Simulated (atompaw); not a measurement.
## PBE PAW (atompaw) dataset for plutonium, scalar-relativistic all-electron reference.

atompaw 4.2.0.5 input, output lines left out:

```
Pu 94
GGA-PBE scalarrelativistic loggrid 2001 logderivrange -7 5 301
7 7 6 5 0 0
7 0 0
7 1 0
6 2 0
5 3 6
0 0 0
c
c
c
c
c
v
v
c
c
c
c
v
v
c
c
c
v
c
v
3
3.00 2.90 2.70 1.90
n
n
y
-0.6
n
y
2.1
n
bloechl sinc
4 1 troulliermartins
```

All-electron outer shells of the reference configuration (PBE, scalar-relativistic, ld1.x):

```
shell  level (eV)  outermost node (bohr)  outermost maximum (bohr)
   5p     -236.20                   0.39                      0.67
   5d     -119.20                   0.41                      0.76
   6s      -62.41                   0.75                      1.29
   6p      -35.74                   0.85                      1.56
   5f      -15.21                   0.42                      0.99
   7s      -14.60                   1.68                      3.18
   6d      -13.14                   1.03                      2.27
   7p       -9.71                   2.11                      4.08
```

**Question.** Does the generator finish with these settings?

**Answer.** Yes, a potential is produced.

**Question.** Estimate the cutoffs (Ry, on a coarse ladder) from which the occupation-weighted sum of valence levels, in a spherical-Bessel basis at the reference potential, stays within 10 and 1 mRy of its value at 400 Ry.

**Answer.** 35 Ry and 40 Ry.

**Question.** Does the potential have ghost states?

**Answer.** Ghost state, extra bound levels that the all-electron valence spectrum of the same l lacks: d at -3.7 eV. A true bound ghost makes a file unfit for plane-wave use. The logarithmic derivative shows an extra or strongly shifted pseudo pole above the reference energy (d near -0.26 Ry).

**Question.** Is the overlap operator S = 1 + Σ q|β⟩⟨β| positive definite (Bessel basis up to 400 Ry)?

**Answer.** Barely: its lowest eigenvalue is 0.003 (d channel).

Time and hardware: the atompaw run behind this needed 30 s of wall time on one thread (processor not recorded). The command was `atompaw < Pu.input > Pu.log`.
